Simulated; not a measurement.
Species: the uranium ion U3+. Configuration: [Hg] 5f3 6p5 6f1 (not the ground configuration). All-electron calculation, scalar-relativistic Kohn-Sham, LDA (Slater exchange, Perdew-Wang correlation), spin-polarised, spherical densities, point nucleus; open shells are filled with parallel spins first (spin-orbit coupling, left out, can overturn this in heavy ions). Program: a radial shooting solver on a logarithmic mesh with Libxc functionals.

Unscreened Slater integrals over Kohn-Sham orbitals (eV). They are taken over the spin-up orbitals.

integral     value
F0(6f,6f)   5.3647
F2(6f,6f)   2.9185
F4(6f,6f)   1.9788
F6(6f,6f)   1.4783
F0(6f,5f)   6.9179
F2(6f,5f)   1.3265
F4(6f,5f)  0.57171
F6(6f,5f)  0.35578
G0(6f,5f)  0.39531
G2(6f,5f)  0.45039
G4(6f,5f)  0.35086
G6(6f,5f)  0.27455
F0(6f,6p)   6.7326
F2(6f,6p)   1.6270
G2(6f,6p)  0.28707
G4(6f,6p)  0.24808
F0(6f,6s)   6.8560
G3(6f,6s)  0.19122
F0(5f,5f)   18.188
F2(5f,5f)   9.0748
F4(5f,5f)   5.9060
F6(5f,5f)   4.3249
F0(5f,6p)   15.425
F2(5f,6p)   7.2187
G2(5f,6p)   5.1205
G4(5f,6p)   3.7582
F0(5f,6s)   17.346
G3(5f,6s)   5.8566
F0(6p,6p)   14.033
F2(6p,6p)   7.7223
F0(6p,6s)   15.193
G1(6p,6s)   9.5687
F0(6s,6s)   16.871

Derived for the open shells (J is the average intra-shell exchange parameter used in DFT+U). 5f: F4/F2 = 0.651, F6/F2 = 0.477, J = (286 F2 + 195 F4 + 250 F6)/6435 = 0.7503 eV. 6p: J = F2/5 = 1.544 eV. 6f: F4/F2 = 0.678, F6/F2 = 0.507, J = (286 F2 + 195 F4 + 250 F6)/6435 = 0.2471 eV.

Run time: the calculation behind this took 0.4 s (wall time) on one thread (processor not recorded).
